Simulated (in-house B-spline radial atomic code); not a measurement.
**The uranium ion U⁷⁺: [Xe] 4f14 5d10 6s1 6p5 6f1 (an excited or competing configuration)**

Computed with an all-electron radial atomic-structure program (B-spline basis): Dirac-Hartree-Fock, average of configuration, Fermi nucleus of rms radius 5.8571 fm.

Screening seen three ways: the hydrogenic charge with the same mean radius, Z_r = [3n² - l(l+1)]/(2<r>), the one with the same energy, Z_e = n√(-2ε), and Slater's rules. Values are occupation-weighted means over j. An effective charge above Z reflects the relativistic contraction of the inner shells.

```tsv
shell	electrons	ε (eV)	<r> (bohr)	Z_r	Z_e	Slater
1s	2	-116540	0.01366	109.82	92.55	91.70
2s	2	-22037	0.05653	106.14	80.49	87.85
2p	6	-18673	0.05263	95.01	74.09	87.85
3s	2	-5723.8	0.147	91.81	61.53	80.75
3p	6	-4761.7	0.1505	83.08	56.12	80.75
3d	10	-3776.9	0.1384	75.84	49.98	70.85
4s	2	-1579.3	0.3198	75.05	43.10	64.25
4p	6	-1255.6	0.3416	67.32	38.43	64.25
4d	10	-883.95	0.3568	58.86	32.24	52.85
4f	14	-508.25	0.3541	50.83	24.45	41.45
5s	2	-441.84	0.6701	55.97	28.49	34.35
5p	6	-337	0.7437	49.08	24.88	34.35
5d	10	-209.27	0.8654	39.86	19.61	20.85
6s	1	-145.01	1.38	39.12	19.59	14.95
6p	5	-110.47	1.58	33.54	17.10	14.95
6f	1	-45.528	2.903	16.53	10.98	8.00
```

The least bound orbital is 6f7/2 at -45.45 eV, and it is also the most diffuse (<r> = 2.91 bohr).

Spin-orbit splittings of the orbital energies (j = l + 1/2 above j = l - 1/2 when positive): 2p 3831 eV, 3p 891.9 eV, 3d 179.5 eV, 4p 235.6 eV, 4d 43.65 eV, 4f 11.22 eV, 5p 56.21 eV, 5d 8.736 eV, 6p 12.93 eV, 6f 0.1887 eV.

For the 1s electron the small component carries 12.7 % of the norm, the zero-frequency Breit interaction raises the level by 510.9 eV, self-energy by 350 eV, and vacuum polarisation lowers it by 87.19 eV.

Cost: the run behind this took 1.6 s (wall time) on one thread (processor not recorded).
